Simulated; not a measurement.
All-electron atom: neutral caesium in [Xe] 6s1.

Method: Dirac Kohn-Sham, PBE, spin-unpolarised, spherical densities, finite nucleus; Fermi nuclear charge, rms radius 4.8041 fm; computed with a radial shooting solver on a logarithmic mesh with Libxc functionals.

Energy parts (eV):
total: -211976.12
kinetic: 225720.18
electron-nucleus: -515443.46
Hartree: 82989.96
exchange-correlation: -5242.80

Orbitals (lengths in bohr, moments of r in powers of bohr; r(max) is where P^2 peaks):
orbital  occ.  eigenvalue (eV)   r(max)      <r>  small-component weight
1s1/2       2        -35768.49  0.01678  0.02611                4.12e-02
2s1/2       2        -5608.640  0.09503   0.1117                8.86e-03
2p1/2       2        -5276.570  0.07270  0.09403                8.90e-03
2p3/2       4        -4924.304  0.07768  0.09992                8.41e-03
3s1/2       2        -1166.027   0.2727   0.2987                2.66e-03
3p1/2       2        -1027.285   0.2592   0.2887                2.60e-03
3p3/2       4        -959.7782   0.2702   0.3005                2.47e-03
3d3/2       4        -715.9730   0.2186   0.2714                2.35e-03
3d5/2       6        -701.6416   0.2217   0.2751                2.31e-03
4s1/2       2        -220.0266   0.6430   0.6948                7.88e-04
4p1/2       2        -170.2364   0.6568   0.7207                7.24e-04
4p3/2       4        -156.4685   0.6810   0.7481                6.83e-04
4d3/2       4         -75.5163   0.7163   0.8307                5.41e-04
4d5/2       6         -73.2318   0.7245   0.8411                5.30e-04
5s1/2       2         -26.6951    1.545    1.742                1.53e-04
5p1/2       2         -14.6421    1.730    2.022                1.13e-04
5p3/2       4         -13.0130    1.805    2.119                1.03e-04
5d3/2       0          -0.4067    3.390    6.085                1.52e-05
5d5/2       0          -0.3702    3.588    6.316                1.39e-05
6s1/2       1          -2.0860    4.793    5.690                1.32e-05
6p1/2       0          -0.7864    6.509    7.885                6.23e-06
6p3/2       0          -0.7180    6.762    8.195                5.82e-06

The highest occupied level is 6s1/2 at -2.086 eV. Summed over all electrons, <r^2> = 88.47 bohr^2, which gives a Langevin (diamagnetic) susceptibility term of -70.1 x 10^-6 cm^3/mol. The electron density at the nucleus is 2.962e+05 e/bohr^3. For comparison, the ionisation energy in NIST's Atomic Spectra Database is 3.894 eV (measured). In exact Kohn-Sham theory the highest level is minus the ionisation energy, but local and semilocal functionals leave it too shallow, through self-interaction and a potential that decays too fast; potentials with the right tail come closer.

Beside tabulated values, note that spin-unpolarised runs miss the spin-polarisation part of the exchange energy of open shells.

Cost: the calculation behind this took 0.11 s of wall time on one thread (processor not recorded).
